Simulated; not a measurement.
Reactions of BGaH4O (`B[O][GaH2]`).

Gas-phase electronic energies from the program, PBE0-D4/def2-TZVP geometries. CBS: MP2 limit from def2 TZ/QZ plus the TZ coupled-cluster correction, frozen cores. This one scheme is used for every species. def2 core potentials past Kr. For Ga, I, In, Se outer-core shells are correlated without core-valence functions, which leaves a few kJ/mol of doubt a bond. Scalar relativity is left out up to krypton. One conformer a species, not always the lowest.

Question: Order these by ΔE at CCSD(T)/CBS, lowest first. (Best estimate.)
A. `B[O][GaH2]` + `[CH3][AlH2]` → `[AlH2][CH2][GaH2]` + `BO`
B. `B[O][GaH2]` + `N=C=N` → `BN=C=N` + `[OH][GaH2]`
C. `B[O][GaH2]` + `C=CCN[SiH3]` → `BN([SiH3])CC=C` + `[OH][GaH2]`
D. `B[O][GaH2]` + `F[CH2][InH2]` → `[BH2][InH][CH2]F` + `[OH][GaH2]`
E. `B[O][GaH2]` + `C[SeH]` → `C[Se][GaH2]` + `BO`
F. `B[O][GaH2]` + HI → `[GaH2][I]` + `BO`
G. `B[O][GaH2]` + `CCN` → `CC[NH][GaH2]` + `BO`
H. `B[O][GaH2]` + `N#CO` → `N#C[O][GaH2]` + `BO`

Answer: F (-83.2 kJ/mol), E (-57.1 kJ/mol), H (-43.9 kJ/mol), C (-15.2 kJ/mol), G (-1.5 kJ/mol), B (+18.0 kJ/mol), A (+42.8 kJ/mol), D (+137.9 kJ/mol).

Largest T1 diagnostic: 0.017, for `N=C=N`.

Wall times of runs on species here: PBE0-D4/def2-TZVP vibrational analysis (18 runs), 3.6 s to 5.7 min each. They ran on 2 to 4 threads of various AMD EPYC, Arm Neoverse and Intel Xeon processors (where recorded). Some shared hosts; development build.
